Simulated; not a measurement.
Species: the radon ion Rn4+. Configuration: [Xe] 4f14 5d8 6s2 6p2 7s2 (not the ground configuration). Calculated with a radial shooting solver on a logarithmic mesh with Libxc functionals: scalar-relativistic Kohn-Sham, XLYP, spin-unpolarised, spherical densities, point nucleus.

Normalised radial functions P(r) = r R(r), r in bohr:

r              6s       7p
0.001757   0.0767   0.0023
0.0024     0.0910   0.0037
0.003279   0.1050   0.0062
0.004515   0.1161   0.0102
0.006168   0.1195   0.0163
0.008427   0.1094   0.0256
0.0116     0.0776   0.0392
0.01585    0.0203   0.0561
0.02166   -0.0601   0.0741
0.02983   -0.1443   0.0857
0.04075   -0.1820   0.0771
0.05567   -0.1204   0.0345
0.07666    0.0573  -0.0428
0.1047     0.2333  -0.1109
0.1431     0.2064  -0.0982
0.197     -0.1031   0.0311
0.2692    -0.3586   0.1602
0.3678    -0.1415   0.1075
0.5065     0.3943  -0.1297
0.6919     0.4771  -0.2498
0.9452    -0.1522  -0.0330
1.302     -0.8448   0.3211
1.778     -0.8830   0.3189
2.429     -0.4605  -0.1504
3.346     -0.1161  -0.6009
4.571     -0.0130  -0.5298
6.244     -0.0005  -0.2025
8.599     0.0000  -0.0272
11.75     0.0000  -0.0012

6s: eigenvalue -73.916 eV, 5 radial nodes at r = 0.0173, 0.0701, 0.180, 0.401, 0.891 bohr, <r> = 1.65 bohr, 90 % of the charge inside 2.32 bohr. 7p (empty): eigenvalue -23.838 eV, 5 radial nodes at r = 0.0650, 0.185, 0.430, 0.973, 2.24 bohr, <r> = 3.83 bohr, 90 % of the charge inside 5.33 bohr.

Time and hardware: the run behind this took 0.18 s of wall time on one thread (processor not recorded).
